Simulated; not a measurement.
Valence configurations of U II (all share [Rn]). Method: scalar-relativistic Kohn-Sham, r2SCAN, spin-polarised, spherical densities, finite nucleus; open shells are filled with parallel spins first (spin-orbit coupling, left out, can overturn this in heavy ions); meta-GGA in the generalised Kohn-Sham scheme; Fermi nuclear charge, rms radius 5.8571 fm; computed with a radial shooting solver on a logarithmic mesh with Libxc functionals. Energies are relative to 5f3 7s2; eigenvalues in eV for spin up.

| valence | E (eV) | moment (Bohr magnetons) | e(5f) | e(6d) | e(7p) | e(7s) |
|---|---|---|---|---|---|---|
| 5f4 7s1 | -0.799 | 5 | -7.169 | - | - | -9.179 |
| 5f3 7s2 | 0.000 | 3 | -11.352 | - | - | -10.092 |
| 5f2.5 6d0.5 7s2 | 1.473 | 3 | -12.940 | -9.596 | - | -10.481 |
| 5f3 7s1 7p1 | 2.974 | 5 | -12.534 | - | -6.887 | -11.329 |
| 5f2.5 7s2 7p0.5 | 3.362 | 3 | -14.313 | - | -6.634 | -11.202 |
| 5f3 6d1 7p1 | 4.179 | 5 | -11.278 | -9.284 | -6.332 | - |
| 5f2 6d1 7s1 7p1 | 6.448 | 5 | -15.733 | -11.375 | -7.170 | -12.091 |
| 5f3 7p2 | 7.300 | 5 | -13.754 | - | -7.451 | - |
| 5f2 7s2 7p1 | 7.779 | 3 | -17.338 | - | -7.434 | -12.260 |
| 5f1 7s2 7p2 | 20.138 | 3 | -23.565 | - | -8.801 | -14.249 |

NIST lists [Rn] 5f3 7s2 as the ground configuration; this level of theory puts 5f4 7s1 lower, by 0.799 eV. The energies are those of spherical high-spin densities, not of single terms.

Time and hardware: 10 timed runs behind this needed 0.34 to 0.55 s of wall time each (median 0.42 s), on one thread (processor not recorded).
